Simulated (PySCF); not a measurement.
C4H6BFO, SMILES FB1CC=CCO1. Heavy atoms are numbered as in [F:1][B:2]1[CH2:3][CH:4]=[CH:5][CH2:6][O:7]1. Hydrogens are named by the atom that carries them.

Geometry: B3LYP-D3(BJ)/def2-SVP. The structure was generated by enumeration, and PubChem lists no compound with its InChIKey, so it may never have been made. Other conformers were not sampled.

The numbers are results of CAM-B3LYP/def2-TZVP (PySCF), not measurements.

ESP charges are fitted to the potential on shells at 1.4 to 2.0 van der Waals radii. Atomic charges (e), one atom of each kind:

```csv
atom,Löwdin,ESP fit,IAO,meta-Löwdin
F1,0.32,-0.38,-0.34,-0.31
B2,-0.84,0.84,0.64,0.55
C3 (CH2),-0.19,-0.36,___,-0.35
C4 (CH),-0.15,-0.03,-0.13,-0.11
C5 (CH),-0.17,-0.38,___,-0.15
C6 (CH2),-0.25,0.23,___,0.02
O7,0.38,-0.51,-0.40,-0.38
H on C3,0.17,0.10,0.16,0.13
H on C4,0.14,0.11,___,0.11
H on C5,0.15,0.15,___,0.12
H on C6,0.14,0.07,0.15,0.12
```

**Question.** What belongs in the gaps? (Estimate from the structure and the level; the computed values follow.)

**Answer.** 
- C3 (CH2), IAO: -0.46
- C5 (CH), IAO: -0.18
- C6 (CH2), IAO: -0.04
- H on C4, IAO: 0.14
- H on C5, IAO: 0.15

**Question.** Give the Mayer and Wiberg (Löwdin basis) orders of the bonds. (The exact figures need the calculation; the answer reports its results.)

**Answer.** 
```json
[
 {"bond": "F1–B2", "Mayer": "1.19", "Wiberg": "2.04"},
 {"bond": "B2–C3", "Mayer": "1.04", "Wiberg": "1.18"},
 {"bond": "C3–C4", "Mayer": "0.93", "Wiberg": "1.20"},
 {"bond": "C4–C5", "Mayer": "1.91", "Wiberg": "2.03"},
 {"bond": "C5–C6", "Mayer": "0.98", "Wiberg": "1.23"},
 {"bond": "B2–O7", "Mayer": "1.34", "Wiberg": "1.88"},
 {"bond": "C6–O7", "Mayer": "0.95", "Wiberg": "1.35"}
]
```
